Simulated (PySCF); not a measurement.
# Telling isomers of C5H8O2Si apart by NMR

PySCF 2.14 calculation with coordinates at the GFN2-xTB level and shielding tensors at PBE0/pcSseg-1 (GIAO); no relativistic terms, fast rotation and ring inversion assumed for equivalent nuclei, no solvent, one computed conformer.

δ = σ(ref) − σ, references computed at the same level: $^{1}$H and $^{13}$C vs TMS. Where no couplings were computed, multiplicities follow the n + 1 count of equivalent neighbours, and m marks all less simple cases (inequivalent or close neighbours, rings, F or P nearby). Shifts are as computed. Against solution values, carbons near 30 ppm lie about +3 ppm off and those near 130 ppm about +5 ppm (rms about the fit 2.1 ppm; single classes can miss by 10 ppm). Of 1328 compounds with measured shifts, 309 miss one by over three times the rms of a fit or turn the order of signals round; such compounds aren't used in these exercises. Signals without a measured value on file couldn't be tested in this way; 1H shifts scatter by 0.2 ppm about their fit, and single ones miss by 0.5 ppm.

(1) Tabulate the signals of `[SiH3]OC1=CCC=CO1`, `CC#CCC(=O)O[SiH3]` and their relative energies.

(2) What is the quickest way to tell [SiH3]OC1=CCC=CO1 from CC#CCC(=O)O[SiH3]?

## Answers

(1) 
| SMILES | carbon types | δC | δH | E rel. (kcal/mol) |
| --- | --- | --- | --- | --- |
| [SiH3]OC1=CCC=CO1 | 1×C 3×CH 1×CH2 | 159.0, 146.7, 108.7, 78.3, 26.6 | 6.39 (d, 1H), 4.91 (m, 1H), 4.82 (s, 3H), 4.06 (t, 1H), 3.17 (m, 2H) | 0.0 |
| CC#CCC(=O)O[SiH3] | 3×C 1×CH2 1×CH3 | 174.7, 86.7, 78.4, 30.4, 4.8 | 4.79 (s, 3H), 3.25 (s, 2H), 2.02 (s, 3H) | 2.8 |

Energies are electronic energies at PBE0/pcSseg-1 on these geometries, without zero-point or thermal terms, each for the one conformer computed, which needn't be the lowest.

(2) Both give the same number of carbon signals, but DEPT or the intensities differ. The first has an alkene carbon bearing oxygen (CH) at 146.7 ppm, the second an alkyne carbon (C) at 86.7 ppm. Their most deshielded carbons lie at 159.0 and 174.7 ppm. In the proton spectra the most deshielded non-exchanging signals are 6.39 (d, 1H) and 4.79 (s, 3H).

Time and hardware: of two timed runs behind this (PBE0/pcSseg-1 NMR shielding; inputs of 16 atoms), the shorter took 54 s of wall time and the longer 75 s, on one thread of Arm Neoverse N1 or Intel Xeon at 2.5 GHz. The hosts were shared with other jobs, which can slow a run.
